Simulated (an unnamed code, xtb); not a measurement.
**Ligand exchange: HBr + I2 → IBr + HI**

Species: HBr (hydrogen bromide), singlet; I2 (iodine), singlet; IBr (iodine monobromide), singlet; HI (hydrogen iodide), singlet. The partners trade H for I: Br–H and I–I bonds give way to Br–I and I–H.

Shapes, held fixed at every level: PBE0-D4/def2-TZVP. Programs: unnamed code, xtb 6.7.1. The zero-point and thermal change to 298 K, harmonic and unscaled (PBE0-D4/def2-TZVP), is -1.8 kJ/mol.

Question: Estimate the reaction enthalpy at 298 K.

Answer: From tabulated heats of formation (Active Thermochemical Tables), ΔH(298 K) = +40.7 kJ/mol. Nearest: PBE0-D4/def2-TZVPP (-0.3); farthest: GFN1-xTB (-40.6). 7 of 8 levels lie within 10 kJ/mol. For atoms past krypton def2 sets carry core potentials with scalar relativity. Relativity is left out for Br unless named. Correlated rows may include outer-core shells of Br, I, which these sets cover unevenly. Core time is wall time times threads, on shared x86 and Arm servers, and rough.

```tsv
level	kind	ΔH (kJ/mol)	computed − measured	core time (all species)
GFN1-xTB	semi-empirical	+0.1	-40.6	–
r2SCAN-D4/def2-TZVPP	meta-GGA	+39.9	-0.8	13 s
B3LYP-D4/def2-TZVPP	global hybrid	+38.7	-2.0	7.3 s
PBE0-D4/def2-TZVPP	global hybrid	+40.4	-0.3	5.9 s
MP2/def2-SVP	perturbation theory	+43.3	+2.6	–
MP2/def2-TZVPP	perturbation theory	+42.6	+1.9	–
CCSD(T)/def2-SVP	coupled cluster or CI	+39.6	-1.1	5.1 s
CCSD(T)/def2-TZVPP	coupled cluster or CI	+37.7	-3.0	18 s
```

Time and hardware: 41 timed runs behind this, on 1 to 4 threads of various AMD EPYC, Arm Neoverse and Intel Xeon processors (where recorded). For example: PBE0-D4/def2-TZVP vibrational analysis in the unnamed code (4 runs, 2 atoms), 3.5 to 6.5 s each on 2 to 4 threads. Each time covers all that its run computed. Some hosts were shared, and the unnamed code was a development build.
